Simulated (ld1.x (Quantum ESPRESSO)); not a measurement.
**Before and after: TM potential for curium (Cm)**

curium (Cm), norm-conserving Troullier–Martins (Kleinman–Bylander form), made with ld1.x (Quantum ESPRESSO) 7.5 (PBEsol, scalar-relativistic). Core [Rn], reference 5f7 6d1 7s1.5 7p0.5. Waves: 7s (bound): rc 3.20 bohr; 7p (bound): rc 4.10 bohr; 6d (bound): rc 3.55 bohr; 5f (bound): rc 1.60 bohr. Local part: the f channel. Core correction: none.

Change: wave 7p (bound): rc 4.10 bohr becomes 7p (bound): rc 2.56 bohr.

Cutoffs: the cutoffs (Ry, on a coarse ladder) from which the occupation-weighted sum of valence levels, in a spherical-Bessel basis at the reference potential, stays within 10 and 1 mRy of its value at 400 Ry; they do not see the model core or the augmentation charge, which bear on the density cutoff. Errors are all-electron minus pseudo energies relative to the spin-unpolarised reference configuration.

Q: How do hardness, ghosts and transferability respond?

A: The potential gets neither clearly harder nor softer (120 Ry and 140 Ry → 120 Ry and 140 Ry); both files keep a bound ghost (d, p, s); of the 6 tests that both files solve, the error grows in 2 and shrinks in 1 by more than 15 % and 0.3 meV (median size 3.3 → 7.0 meV).

| quantity | base | changed |
| --- | --- | --- |
| cutoff, loose | 120 Ry | 120 Ry |
| cutoff, tight | 140 Ry | 140 Ry |
| loose cutoff by channel (10 mRy a level) | s 6 Ry, p 6 Ry, d 10 Ry, f 100 Ry | s 6 Ry, p 50 Ry, d 10 Ry, f 100 Ry |
| bound ghosts | s, p, d | s, p, d |
| tests counted (converged, no solver errors) | 6 of 7 | 6 of 7 |
| error for 5f7 6d1 7s2 7p0, meV [ΔE -1.77 eV] | +1.3 | +1.3 |
| error for 5f7 6d1 7s1 7p0, meV [ΔE 5.41 eV] | -4.3 | -4.2 |
| error for 5f7 6d1 7s0 7p0, meV [ΔE 18.22 eV] | +66 | +64 |
| error for 5f7 6d1.5 7s1.5 7p0, meV [ΔE -0.49 eV] | -0.6 | +2.7 |
| error for 5f7 6d0 7s2 7p0, meV [ΔE 3.47 eV] | +19 | +9.7 |
| error for 5f7 6d2 7s0 7p0, meV [ΔE 7.55 eV] | +2.3 | +11 |

Base: Tests not counted: 5f8 6d0 7s2 7p0 (solver errors, printed error -670 eV). ld1.x printed “convergence not achieved” for 4 of the counted tests; their residual had stalled under 1e-8, short of the target of 1e-14. Changed file: Tests not counted: 5f8 6d0 7s2 7p0 (pseudo-atom not self-consistent, printed error +40.6 eV). ld1.x printed “convergence not achieved” for 4 of the counted tests; their residual had stalled under 1e-8, short of the target of 1e-14. A true bound ghost makes a file unfit for plane-wave use even where its test errors are small: the radial tests pick states by their node count and pass the ghost by. Where a test does run into it, the solver fails or the error is huge.

Cost: of two timed runs behind this, the shorter took 3.8 s of wall time and the longer 4 s, on one thread (processor not recorded).
